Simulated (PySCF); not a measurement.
Structure problem from calculated spectra and properties.

Formula: C4H8O3.

| Item | Value |
| --- | --- |
| 13C NMR | chemical shifts (computed TMS as zero) by class: 165.1 (1 C), 66.9 (1 C), 56.0 (1 C), 16.2 (1 C) ppm [GIAO B3LYP/pcSseg-2] |
| Rotational structure | rotational constants A, B, C: 7.164, 1.515, 1.403 GHz [PBE0-D3(BJ)/def2-SVP] |
| 1H NMR | chemical shifts (computed TMS as zero) by class: 4.11 (2 H), 3.62 (3 H), 1.23 (3 H) ppm [GIAO B3LYP/pcSseg-2] |
| Triplet | lowest triplet excitation (Tamm–Dancoff): 6.70 eV [TDA CAM-B3LYP/def2-SVPD] |
| Dipole | 0.44 D [CAM-B3LYP/def2-SVPD] |
| XPS | C1s 290.9, C1s 292.6, C1s 292.7, C1s 295.7, O1s 537.7, O1s 539.5, O1s 539.7 eV [ΔSCF SCAN, pcX-2 on the ionised atom, pcseg-1 elsewhere, spin-free X2C] |
| UV, first state | lowest singlet excitation: 7.14 eV (174 nm, f = 0.000) [TDDFT CAM-B3LYP/def2-SVPD] |
| Valence photoelectron | vertical ionisation energy: 10.97 eV [ΔSCF CAM-B3LYP/def2-SVPD] |

Electronic properties: PySCF, gas phase, density fitting. Levels stand in brackets. Isolated species at its PBE0-D3(BJ)/def2-SVP geometry (one conformer only). Each NMR value is the plain mean over a class of atoms that symmetry, rotation or inversion makes alike.

Task: Give a SMILES that accounts for the data.

Result: Numbering: `[CH3:1][CH2:2][O:3][C:4](=[O:5])[O:6][CH3:7]`. Its formula, C4H8O3, gives 1 degree of unsaturation: 0 rings and 1 π bond in the structure found. 4 carbons fall into 4 classes; from least to most shielded: carbonate carbon [C4] (165.1 ppm), sp3 carbon bound to oxygen [C2] (66.9 ppm), methoxy carbon [C7] (56.0 ppm), methyl carbon [C1] (16.2 ppm). Hydrogen classes from least to most shielded: 2 H on an sp3 carbon bound to oxygen, C2 (4.11 ppm, a mean of values up to 0.9 ppm apart in this geometry), 3 H on a methoxy carbon, C7 (3.62 ppm), 3 H on a methyl carbon, C1 (1.23 ppm, a mean of values up to 0.8 ppm apart in this geometry). The core levels belong to: C1s 290.9 eV, methyl carbon [C1]; C1s 292.6 eV, sp3 carbon bound to oxygen [C2]; C1s 292.7 eV, methoxy carbon [C7]; C1s 295.7 eV, carbonate carbon [C4]; O1s 537.7 eV, carbonate carbonyl oxygen [O5]; O1s 539.5 eV, oxygen singly bound to a carbonyl carbon [O3]; O1s 539.7 eV, oxygen singly bound to a carbonyl carbon [O6]. The first electron is taken from the HOMO, whose largest Löwdin shares are 0.62 on the carbonate carbonyl oxygen, 0.13 on an oxygen singly bound to a carbonyl carbon, 0.11 on an oxygen singly bound to a carbonyl carbon and 0.06 on the carbonate carbon. The optimised geometry has point group C1 and is an asymmetric top. Structure: ethyl methyl carbonate (`CCOC(=O)OC`). Computed isomers that give other values at the same levels: `COCCC(=O)O` (rotational constant A: 8.686 GHz; this holds for the one conformer computed); `CCOCC(=O)O` (lowest singlet excitation: 5.79 eV (214 nm, f = 0.000)). The assignments are read from this structure; whether some other isomer fits the data as well wasn't checked.

Shape of the structure used: `[CH3:1][CH2:2][O:3][C:4](=[O:5])[O:6][CH3:7]`: C1–C2–O3–C4 -81°, C2–O3–C4–O5 -3°, O3–C4–O6–C7 180°.

Cost: 6 timed runs behind this (inputs of 15 atoms) needed 58 s to 4.3 min of wall time each (median 71 s), on one thread (processor not recorded). Among them: B3LYP/pcSseg-2 NMR shielding, 61 s; PBE0-D3(BJ)/def2-SVP geometry optimisation (2 runs), 63 to 78 s each; TDDFT CAM-B3LYP/def2-SVPD (2 runs), 2.1 to 4.3 min each. The times give a sense of scale, and aren't a controlled comparison.
